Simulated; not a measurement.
Reaction (formal exchange of groups at a Ga–C bond): `[BH2][GaH][CH3]` + `CCF` → `[BH2][GaH][CH2]CF` + CH₄

Gas-phase electronic energies from the program, PBE0-D4/def2-TZVP geometries. CBS: MP2 limit from def2 TZ/QZ plus the TZ coupled-cluster correction, frozen cores. This one scheme is used for every species. DFT in def2-TZVPP. B3LYP here is the variant with VWN-RPA as its local correlation; programs differ in this. For Ga outer-core shells are correlated without core-valence functions, which leaves a few kJ/mol of doubt a bond. Scalar relativity is left out up to krypton. One conformer a species, not always the lowest.

`[BH2][GaH][CH3]`:

Cartesian coordinates in Å:
```
B -0.287 -0.517 -1.934
Ga 0.639 -0.224 -0.108
C -0.231 0.540 1.494
H -0.288 0.319 -2.795
H -0.855 -1.536 -2.210
H 2.158 -0.630 0.083
H -1.258 0.860 1.322
H -0.227 -0.206 2.294
H 0.350 1.394 1.854
```

`CCF`:

Z-matrix (Å, degrees):
```
C
C 1 1.504
H 1 1.092 2 110.8
H 1 1.093 2 109.9 3 119.7
H 1 1.091 2 110.8 3 -120.6
F 2 1.386 1 110.1 3 60.3
H 2 1.094 1 111.6 3 179.4
H 2 1.094 1 111.6 3 -58.8
```

`[BH2][GaH][CH2]CF`:

```xyz
12

B    -2.239    1.132    0.534
Ga   -0.372    0.950   -0.338
C     0.443   -0.840   -0.786
C     1.499   -0.903    0.275
F     1.155    0.049    1.295
H    -3.246    1.191   -0.114
H    -2.383    1.181    1.723
H     0.487    2.185   -0.815
H    -0.279   -1.652   -0.705
H     0.872   -0.843   -1.789
H     1.579   -1.856    0.801
H     2.483   -0.594   -0.081
```

CH₄:

Cartesian coordinates in Å:
```
C 0.000 0.000 0.000
H -0.776 0.752 0.144
H 0.837 0.441 -0.540
H -0.404 -0.834 -0.574
H 0.342 -0.359 0.970
```

**Question.** Is it downhill or uphill in electronic energy at CCSD(T)/CBS, and by how much? (An estimate is asked.)

**Answer.** The program gave: Downhill: ΔE = -2.5 kcal/mol.

**Question.** What do these levels give: PBE0-D4, B3LYP-D4, ωB97X-V, PBE, B3LYP, HF/def2-TZVPP, MP2/def2-TZVPP, SCS-MP2/def2-TZVPP, CCSD/def2-TZVPP, CCSD(T)/def2-TZVPP, SCS-MP2/def2-QZVPP, HF/CBS(def2)? (Estimate.)

**Answer.** The calculation gave: PBE0-D4 -1.9, B3LYP-D4 -2.3, ωB97X-V -2.5, PBE -1.7, B3LYP -0.9, HF/def2-TZVPP 0.7, MP2/def2-TZVPP -3.2, SCS-MP2/def2-TZVPP -2.6, CCSD/def2-TZVPP -2.2, CCSD(T)/def2-TZVPP -3.0, SCS-MP2/def2-QZVPP -2.3, HF/CBS(def2) 1.0 kcal/mol.

Largest T1 diagnostic among the species: 0.013.

In def2-TZVPP, CCSD(T) changes the Hartree–Fock value by −3.7 kcal/mol (the triples alone add −0.7 kcal/mol) and MP2 changes it by −4.0 kcal/mol. The D4 term adds −1.4 kcal/mol with B3LYP and −0.8 kcal/mol with PBE0; it sums over pairs of atoms, weighted by their polarisabilities, and B3LYP, whose exchange is more repulsive, gets the larger term.

Wall times of runs on species here (5 to 12 atoms): PBE0-D4/def2-TZVPP single point (4 runs), 0.25 to 4.3 s each on 2 to 4 threads; B3LYP-D4/def2-TZVPP single point (4 runs), 0.4 to 7 s each on 2 to 4 threads; CCSD(T)/def2-TZVPP single point (4 runs), 0.55 s to 6.6 min each on 2 to 4 threads, plus one NVIDIA H100 GPU for one of the runs; CCSD(T)/def2-QZVPP single point (2 runs), 4.8 to 20 s each on 2 threads, plus one NVIDIA H100 GPU for one of the runs; MP2/def2-QZVPP single point (2 runs), 10 to 39 s each on 2 to 4 threads; PBE0-D4/def2-TZVP vibrational analysis (3 runs), 1.7 s to 1.7 min each on 2 threads. They ran on AMD EPYC 7R13 or Arm Neoverse V1 (where recorded). Some hosts and some GPUs were shared with other jobs. The program was a development build.
